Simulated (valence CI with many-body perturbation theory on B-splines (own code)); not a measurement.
**Level structure of Mt XXVIII**

Level of theory: relativistic CI+MBPT: four valence electrons over a frozen Dirac-Fock core [Xe] 4f14 5d10, a basis of 8 s, 8 p, 9 d, 9 f, 6 g, 3 h, 2 i functions for each j, with the one-electron correlation potential Σ1 (screened to all orders), the two-electron term Σ2, the three-electron term Σ3, Breit, model QED; selected single and double excitations, second order for the rest, scaled by the run's own slope (own B-spline code, finite nucleus).

The last digits are not significant, and no measured levels were compared; by estimate large intervals hold to a few tenths of a per cent, small ones and those within an open d or f shell to about a per cent. Core correlation moves these levels by up to 19000 cm⁻¹, and in measured spectra 5 to 20 % of such shifts remained as error; rates that hang on mixing are uncertain with them. The start configuration was taken from a lighter ion of the sequence.

Levels 1 to 45 of 67, with energies above the lowest level, (5f5/2^3 6s) J=4. "Leading %" is the weight of the configuration and term that name the level; weights of strongly mixed levels are sums over their largest components and can fall short. In the jj column 3d3/2^4 stands for four electrons in 3d with j = 3/2. Lifetimes count E1, E2, E3, M1 and M2 decay at the calculated energies, and are blank where another channel may lead or the interval is too uncertain; long ones can be off by a factor of two.

| No. | Configuration | Term | J | E (cm⁻¹) | Leading % | Lifetime | Leading jj | Second component |
| --- | --- | --- | --- | --- | --- | --- | --- | --- |
| 1 | 5f3 6s | 5I° | 4 | 0.0 | 69 |  | 5f5/2^3 6s (93 %) | 26 % 5f3 6s 3H° |
| 2 | 5f4 | 5I | 4 | 8763 | 45 | 52.3 ms | 5f5/2^4 (88 %) | 35 % 5f4 3H |
| 3 | 5f3 6s | 5I° | 5 | 11622 | 39 | 20.9 ms | 5f5/2^3 6s (91 %) | 23 % 5f3 6s 3I° |
| 4 | 5f3 6s | 5F° | 1 | 27464 | 46 |  | 5f5/2^3 6s (92 %) | 39 % 5f3 6s 3D° |
| 5 | 5f4 | 3F | 2 | 27768 | 37 |  | 5f5/2^4 (92 %) | 16 % 5f4 3D |
| 6 | 5f3 6s | 3D° | 2 | 32349 | 29 | 23.4 ms | 5f5/2^3 6s (92 %) | 26 % 5f3 6s 5F° |
| 7 | 5f2 6s2 | 3H | 4 | 39091 | 76 | 460 μs | 5f5/2^2 6s^2 (94 %) | 16 % 5f2 6s2 1G |
| 8 | 5f3 6s | 5G° | 2 | 42368 | 56 | 12.8 ms | 5f5/2^3 6s (89 %) | 28 % 5f3 6s 3F° |
| 9 | 5f3 6s | 5G° | 3 | 49309 | 29 | 1.39 ms | 5f5/2^3 6s (86 %) | 21 % 5f3 6s 3F° |
| 10 | 5f4 | 5I | 5 | 51233 | 73 | 300 μs | 5f5/2^3 5f7/2 (93 %) | 22 % 5f4 3H |
| 11 | 5f3 6s | 5I° | 6 | 53455 | 75 | 338 μs | 5f5/2^2 5f7/2 6s (93 %) | 12 % 5f3 6s 3I° |
| 12 | 5f2 6s2 | 3F | 2 | 53938 | 66 | 347 μs | 5f5/2^2 6s^2 (90 %) | 24 % 5f2 6s2 1D |
| 13 | 5f3 6s | 5I° | 5 | 56465 | 52 | 270 μs | 5f5/2^2 5f7/2 6s (88 %) | 19 % 5f3 6s 3I° |
| 14 | 5f4 | 5I | 4 | 64139 | 29 | 278 μs | 5f5/2^3 5f7/2 (87 %) | 22 % 5f4 3G |
| 15 | 5f4 | 3P | 0 | 64829 | 49 | 4.31 ms | 5f5/2^4 (82 %) | 27 % 5f4 5D |
| 16 | 5f4 | 5F | 1 | 66661 | 63 | 322 μs | 5f5/2^3 5f7/2 (97 %) | 31 % 5f4 3D |
| 17 | 5f3 6s | 3G° | 4 | 67583 | 33 | 186 μs | 5f5/2^2 5f7/2 6s (93 %) | 19 % 5f3 6s 5I° |
| 18 | 5f4 | 5I | 6 | 68443 | 40 | 4.39 ms | 5f5/2^3 5f7/2 (84 %) | 38 % 5f4 3K |
| 19 | 5f3 6s | 5F° | 2 | 70594 | 40 | 652 μs | 5f5/2^2 5f7/2 6s (95 %) | 30 % 5f3 6s 5S° |
| 20 | 5f3 6s | 5F° | 3 | 71508 | 51 | 113 μs | 5f5/2^2 5f7/2 6s (96 %) | 22 % 5f3 6s 5G° |
| 21 | 5f4 | 3G | 3 | 72616 | 35 | 491 μs | 5f5/2^3 5f7/2 (95 %) | 35 % 5f4 5F |
| 22 | 5f3 6s | 3I° | 5 | 73054 | 42 | 197 μs | 5f5/2^2 5f7/2 6s (99 %) | 27 % 5f3 6s 3G° |
| 23 | 5f4 | 3K | 7 | 73424 | 36 | 69.6 ms | 5f5/2^3 5f7/2 (92 %) | 34 % 5f4 3L |
| 24 | 5f4 | 5G | 2 | 73885 | 43 | 120 μs | 5f5/2^3 5f7/2 (97 %) | 14 % 5f4 3F |
| 25 | 5f3 6s | 5I° | 7 | 74834 | 51 | 2.98 ms | 5f5/2^2 5f7/2 6s (80 %) | 32 % 5f3 6s 3K° |
| 26 | 5f4 | 5G | 3 | 75516 | 47 | 211 μs | 5f5/2^3 5f7/2 (97 %) | 24 % 5f4 3F |
| 27 | 5f4 | 3M | 8 | 76600 | 31 | 3.24 s | 5f5/2^3 5f7/2 (96 %) | 24 % 5f4 1L |
| 28 | 5f4 | 3P | 2 | 80634 | 30 | 346 μs | 5f5/2^3 5f7/2 (91 %) | 25 % 5f4 5S |
| 29 | 5f3 6s | 5F° | 1 | 81636 | 32 | 89.4 μs | 5f5/2^2 5f7/2 6s (92 %) | 20 % 5f3 6s 5D° |
| 30 | 5f3 6s | 3K° | 6 | 82025 | 58 | 1.90 ms | 5f5/2^2 5f7/2 6s (96 %) | 33 % 5f3 6s 3I° |
| 31 | 5f3 6s | 5F° | 4 | 82811 | 38 | 26.0 μs | 5f5/2^2 5f7/2 6s (88 %) | 25 % 5f3 6s 1G° |
| 32 | 5f3 6s | 3F° | 2 | 83492 | 27 | 53.5 μs | 5f5/2^2 5f7/2 6s (90 %) | 22 % 5f3 6s 5S° |
| 33 | 5f3 6s | 3G° | 3 | 85664 | 42 | 30.0 μs | 5f5/2^2 5f7/2 6s (92 %) | 12 % 5f3 6s 3D° |
| 34 | 5f2 6s2 | 3H | 5 | 86497 | 28 | 97.7 μs | 5f5/2^3 5f7/2 (64 %) | 16 % 5f4 3G |
| 35 | 5f3 6s | 5G° | 4 | 86557 | 57 | 66.5 μs | 5f5/2^2 5f7/2 6s (91 %) | 14 % 5f3 6s 3G° |
| 36 | 5f3 6s | 3K° | 8 | 88648 | 44 | 3.14 ms | 5f5/2^2 5f7/2 6s (82 %) | 27 % 5f3 6s 5I° |
| 37 | 5f3 6s | 5D° | 0 | 91039 | 68 | 200 μs | 5f5/2^2 5f7/2 6s (100 %) | 31 % 5f3 6s 3P° |
| 38 | 5f3 6s | 5G° | 3 | 91942 | 23 | 32.3 μs | 5f5/2^2 5f7/2 6s (91 %) | 21 % 5f3 6s 3G° |
| 39 | 5f2 6s2 | 3H | 5 | 93471 | 65 | 57.3 μs | 5f5/2 5f7/2 6s^2 (65 %) | 11 % 5f4 3G |
| 40 | 5f3 6s | 5D° | 2 | 95475 | 44 | 178 μs | 5f5/2^2 5f7/2 6s (98 %) | 28 % 5f3 6s 3F° |
| 41 | 5f3 6s | 3L° | 7 | 95802 | 50 | 892 μs | 5f5/2^2 5f7/2 6s (96 %) | 27 % 5f3 6s 1K° |
| 42 | 5f2 6s2 | 1G | 4 | 96323 | 21 | 24.9 μs | 5f5/2 5f7/2 6s^2 (47 %) | 20 % 5f2 6s2 3F |
| 43 | 5f2 6s2 | 3P | 0 | 97386 | 64 | 36.7 μs | 5f5/2^2 6s^2 (79 %) | 19 % 5f2 6s2 1S |
| 44 | 5f3 6s | 5D° | 1 | 97433 | 41 | 41.9 μs | 5f5/2^2 5f7/2 6s (98 %) | 22 % 5f3 6s 1P° |
| 45 | 5f3 6s | 3H° | 6 | 98689 | 40 | 321 μs | 5f5/2^2 5f7/2 6s (90 %) | 23 % 5f3 6s 5G° |

Where two levels of one J and parity lie close, their mixing, g and order are uncertain.

The ionisation energy to 5f3 4I°_9/2 of the next ion comes out as 700.83 eV. All 67 levels together are meant to be complete up to 124780 cm⁻¹.

Cost: the calculation behind this took 7 min of wall time on one thread of Intel Xeon at 2.3 GHz. The host was shared, so the time is rough.
